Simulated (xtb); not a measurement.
xtb input (GFN1-xTB):

```bash
xtb mol.xyz --gfn 1 --sp --chrg 0 --uhf 1
```
mol.xyz:
```
2

Ge    -0.00000000    -0.00000000    -1.22905116
Br     0.00000000     0.00000000     1.12370392
```

End of the output:

```
         :::::::::::::::::::::::::::::::::::::::::::::::::::::
         ::                     SUMMARY                     ::
         :::::::::::::::::::::::::::::::::::::::::::::::::::::
         :: total energy              -5.512608708671 Eh    ::
         :: gradient norm              0.017320764978 Eh/a0 ::
         :: HOMO-LUMO gap              0.000000000000 eV    ::
         ::.................................................::
         :: SCC energy                -5.518456429700 Eh    ::
         :: -> electrostatic           0.004183642901 Eh    ::
         :: repulsion energy           0.006292582806 Eh    ::
         :: dispersion energy         -0.000444861777 Eh    ::
         :: halogen bond corr.         0.000000000000 Eh    ::
         :: add. restraining           0.000000000000 Eh    ::
         :: total charge               0.000000000000 e     ::
         :::::::::::::::::::::::::::::::::::::::::::::::::::::

           -------------------------------------------------
          |                Property Printout                |
           -------------------------------------------------

    * Orbital Energies and Occupations

         #    Occupation            Energy/Eh            Energy/eV
      -------------------------------------------------------------
         1        2.0000           -0.6667098             -18.1421
         2        2.0000           -0.4810642             -13.0904
         3        2.0000           -0.4158655             -11.3163
         4        2.0000           -0.4158655             -11.3163
         5        2.0000           -0.3889527             -10.5839
         6        0.5000           -0.2820599              -7.6752 (HOMO)
         7        0.5000           -0.2820599              -7.6752 (LUMO)
         8                         -0.1695472              -4.6136
         9                         -0.0986444              -2.6843
        10                         -0.0986444              -2.6843
        11                         -0.0520314              -1.4158
        12                         -0.0520314              -1.4158
        13                         -0.0350576              -0.9540
        14                         -0.0350576              -0.9540
        15                          0.0227831               0.6200
        16                          0.0329412               0.8964
Note: The following floating-point exceptions are signalling: IEEE_DENORMAL
normal termination of xtb
        17                          0.0329412               0.8964
        18                          0.1937816               5.2731
      -------------------------------------------------------------
                  HL-Gap            0.0000000 Eh            0.0000 eV
             Fermi-level           -0.3087831 Eh           -8.4024 eV

  Mulliken/CM5 charges         n(s)   n(p)   n(d)
     1Ge    0.13505  0.10958   1.872  1.780  0.213
     2Br   -0.13505 -0.10958   1.965  5.126  0.044

Wiberg/Mayer (AO) data.
largest (>0.10) Wiberg bond orders for each atom

 ---------------------------------------------------------------------------
     #   Z sym  total        # sym  WBO       # sym  WBO       # sym  WBO
 ---------------------------------------------------------------------------
     1  32 Ge   1.487 --     2 Br   1.487
     2  35 Br   1.487 --     1 Ge   1.487
 ---------------------------------------------------------------------------

Topologies differ in total number of bonds
Writing topology from bond orders to xtbtopo.mol

 dipole moment from electron density (au)
     X       Y       Z
  -0.0000   0.0000  -0.7368  total (Debye):    1.873

           -------------------------------------------------
          | TOTAL ENERGY               -5.512608708671 Eh   |
          | GRADIENT NORM               0.017320764978 Eh/α |
          | HOMO-LUMO GAP               0.000000000000 eV   |
           -------------------------------------------------

------------------------------------------------------------------------
------------------------------------------------------------------------
 total:
 SCF:
```
